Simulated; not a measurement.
The numbers below are computed, except where a source is named.
Species: Fr. Configuration: [Rn] 7s1 (the NIST ground configuration).

Level of theory: scalar-relativistic Kohn-Sham, r2SCAN, spin-polarised, spherical densities, finite nucleus; open shells are filled with parallel spins first (spin-orbit coupling, left out, can overturn this in heavy ions); meta-GGA in the generalised Kohn-Sham scheme; Fermi nuclear charge, rms radius 5.6951 fm (a radial shooting solver on a logarithmic mesh with Libxc functionals).

Energy parts (hartree):
total: -24251.3150
kinetic: 27898.2234
electron-nucleus: -60895.6755
Hartree: 9174.5071
exchange-correlation: -428.3700

Orbitals (lengths in bohr, moments of r in powers of bohr):
orbital,occ.,eigenvalue (hartree),<1/r>,<r^2>,<r^4>
1s up,1,-3727.419,111.3,0.0003057,2.627e-07
1s down,1,-3727.419,111.3,0.0003057,2.627e-07
2s up,1,-683.1465,26.23,0.004599,0.00003692
2s down,1,-683.1464,26.23,0.004599,0.00003692
2p up,3,-577.5845,22.50,0.004006,0.00003198
2p down,3,-577.5845,22.50,0.004006,0.00003198
3s up,1,-169.0098,9.713,0.02944,0.001308
3s down,1,-169.0098,9.713,0.02944,0.001308
3p up,3,-139.1408,8.648,0.03100,0.001506
3p down,3,-139.1408,8.648,0.03100,0.001506
3d up,5,-110.8695,8.063,0.02577,0.001161
3d down,5,-110.8695,8.063,0.02577,0.001161
4s up,1,-41.18473,4.206,0.1382,0.02739
4s down,1,-41.18456,4.206,0.1382,0.02738
4p up,3,-31.36971,3.750,0.1594,0.03722
4p down,3,-31.36952,3.750,0.1594,0.03722
4d up,5,-20.66578,3.381,0.1763,0.04831
4d down,5,-20.66556,3.381,0.1763,0.04831
4f up,7,-9.06744,3.017,0.1865,0.06441
4f down,7,-9.06723,3.017,0.1865,0.06441
5s up,1,-8.28554,1.832,0.6323,0.5659
5s down,1,-8.28527,1.832,0.6322,0.5658
5p up,3,-5.39176,1.584,0.8087,0.9487
5p down,3,-5.39138,1.585,0.8086,0.9482
5d up,5,-2.16572,1.272,1.223,2.361
5d down,5,-2.16480,1.272,1.223,2.360
6s up,1,-1.07514,0.7334,3.535,18.54
6s down,1,-1.07424,0.7325,3.543,18.61
6p up,3,-0.46595,0.5657,5.850,55.05
6p down,3,-0.46427,0.5690,5.712,50.76
7s up,1,-0.08946,0.2247,34.11,1798

The highest occupied level is 7s up at -2.434 eV. The spin density at the nucleus is 53.88 e/bohr^3 (1s 0.26, 2s 0.08, 3s 0.04, 4s 0.00, 5s 0.11, 6s 2.02, 7s 51.37). The density falls to 0.001 e/bohr^3 at r = 4.92 bohr. Spin moment in Bohr magnetons: 1. The electron density at the nucleus is 4.457e+06 e/bohr^3 (large components only). For comparison, the ionisation energy in NIST's Atomic Spectra Database is 4.073 eV (measured). In exact Kohn-Sham theory the highest level is minus the ionisation energy, but local and semilocal functionals leave it too shallow, through self-interaction and a potential that decays too fast; potentials with the right tail come closer. Summed over all electrons, <r^2> = 100.4 bohr^2, which gives a Langevin (diamagnetic) susceptibility term of -79.5 x 10^-6 cm^3/mol.

The run behind this took 0.45 s on one thread (processor not recorded).
